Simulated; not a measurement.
Results of a calculation; reference values are marked as such.
Trend from Mn3+ to Bh3+: ionisation energy by Delta-SCF between NIST ground configurations, and size. Level of theory: Dirac Kohn-Sham, PBEsol, spin-unpolarised, spherical densities, finite nucleus; open shells are shared between the two j in proportion to 2j + 1; Fermi nuclear charge, rms radius of each element as measured or else 0.836 A^(1/3) + 0.57 fm (a radial shooting solver on a logarithmic mesh with Libxc functionals).

| species | configuration | IE (eV) | NIST (eV) | kind | -e(HOMO) (eV) | outermost | <r> outermost (bohr) |
|---|---|---|---|---|---|---|---|
| Mn3+ | [Ar] 3d4 | 50.720 | 51.2 | semi-emp. | 41.105 (3d5/2) | 3d5/2 | 1.04 |
| Tc3+ | [Kr] 4d4 | 42.005 | 41 | theory | 34.987 (4d5/2) | 4d5/2 | 1.52 |
| Re3+ | [Xe] 4f14 5d4 | 39.362 | 39 | theory | 32.621 (5d5/2) | 5d5/2 | 1.70 |
| Bh3+ | [Rn] 5f14 6d4 | 36.465 | 37.3 | semi-emp. | 30.009 (6d5/2) | 6d5/2 | 1.94 |

Reference values: NIST Atomic Spectra Database (exp. = measured, semi-emp. = semi-empirical, theory = theoretical value adopted there). Spin polarisation and multiplet splitting are left out, so open shells lie too high by an amount that depends on their filling. Sharing an open shell by 2j + 1 raises it above the true ground level by a part of the spin-orbit splitting, which enters the differences from NIST.

Beside tabulated values, note that spin-unpolarised runs miss the spin-polarisation part of the exchange energy of open shells.

Timing: 8 timed runs behind this took 0.09 to 0.22 s of wall time each (median 0.15 s), on one thread (processor not recorded).
